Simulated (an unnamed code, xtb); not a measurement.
# Two isomers of C2H2FSe+

Structure a is `FCC#[Se+]`, a singlet and structure b is `FC1=[Se+]C1`, a singlet. Both are isolated ions in the gas phase, relaxed with r2SCAN-D4/def2-SVP.

Energies in hartree; the thermal terms are from r2SCAN-D4/def2-SVP harmonic frequencies (ideal gas, rigid rotor, one conformer each, 298.15 K, 1 atm) and include the zero-point energy:

```
                                a            b
E, CCSD(T)/def2-TZVP  −2576.761193  −2576.750221
   zero-point energy      0.034240      0.034262
        H(298 K) − E      0.039577      0.039345
        G(298 K) − E      0.005573      0.006162
```

Task: Work out ΔE, ΔE₀, ΔH and ΔG for a → b in kcal/mol (1 Eh = 627.51 kcal/mol) and the equilibrium ratio [b]/[a].

Result: 1. ΔE = −2576.750221 − (−2576.761193) = +0.010972 Eh = +6.89 kcal/mol.
2. ΔE₀ = ΔE + ΔZPE = +0.010972 + (+0.000022) Eh = +6.90 kcal/mol.
3. ΔH = ΔE + (−0.000232) Eh = +6.74 kcal/mol.
4. ΔG = ΔE + (+0.000589) Eh = +7.25 kcal/mol, so ΔS = (ΔH − ΔG)/T = −7.2 J/(mol K).
5. kT = 0.9442 mEh, so K = [b]/[a] = exp(−ΔG/kT) = exp(−12.24) ≈ 4.8 × 10^−6.

Structure a is favoured at this temperature. An error of 1 kcal/mol in ΔG would change K by a factor of 5.4. Mirror images and further conformers aren't counted.

As drawn, b has 1 C=Se, 1 C–Se in place of 1 C≡Se. Structure a has no ring, b a 3-membered ring.

Other levels gave ΔE = +12.7 (GFN2-xTB); +2.2 (HF/STO-3G, GFN2-xTB geometries); +0.8 (r2SCAN-D4/def2-SVP//GFN2-xTB); +1.1 (r2SCAN-D4/def2-SVP); +8.2 (HF/def2-TZVP); +9.2 (MP2/def2-TZVP) kcal/mol. The correlated steps freeze 12 core orbitals; the filled d shell of Se is correlated, in a basis made for valence electrons. Programs: unnamed code, xtb 6.7.1.

Wall times with 6 atoms in the input: unnamed code (10 runs), 0.16 to 33 s each. They ran on 2 threads of Arm Neoverse V1. The times give a sense of scale. The hosts were shared with other jobs. The unnamed code was a development build.
